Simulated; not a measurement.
Reactions of C3H5BrSi (`C=C1[SiH2]C1Br`).

Program: an electronic-structure code. Geometries: PBE0-D4/def2-TZVP. ΔE: electronic, gas phase. CBS: MP2 limit from def2 TZ/QZ plus the TZ coupled-cluster correction, frozen cores. This one scheme is used for every species, atoms too. No spin–orbit coupling; open shells (•) take unrestricted orbitals. Spin–orbit coupling would lower the free atoms: a little for C, Si; clearly for Br. Bonds to Br are less sure, by a few kJ/mol each and by 10 to 20 or more in all where they break to atoms, as the def2 sets lack core-valence functions. Scalar relativity is left out up to krypton. Each species was taken in one conformer, which may not be the lowest.

| reaction | HF/CBS(def2) (kJ/mol) | CCSD(T)/CBS(def2) (kJ/mol) |
| --- | --- | --- |
| `C=C1[SiH2]C1Br` + H₂ → `C=C1C[SiH2]1` + HBr | -98 | -73 |
| `C=C1[SiH2]C1Br` → `[SiH3]C#CCBr` | -92 | -56 |
| `C=C1[SiH2]C1Br` → `[SiH3]C1=C(Br)C1` | 24 | 37 |
| `C=C1[SiH2]C1Br` → `[SiH3]C1=CC1Br` | -2 | 19 |
| `C=C1[SiH2]C1Br` → Br• + 3 C• + 5 H• + Si• | 2640 | 3659 |
| `C=C1[SiH2]C1Br` + H₂O → `C=C1[SiH2]C1O` + HBr | 152 | 115 |

Largest T1 diagnostic: 0.023, for `C=C1[SiH2]C1O`.

Wall-clock times of runs on species here (2 to 11 atoms): PBE0-D4/def2-TZVP vibrational analysis (5 runs), 0.15 s to 3.4 min each; PBE0-D4/def2-TZVP relaxation (9 runs), 0.15 to 54 s each. They ran on 2 to 4 threads of various AMD EPYC, Arm Neoverse and Intel Xeon processors (where recorded). Some hosts were shared, and the program was a development build.
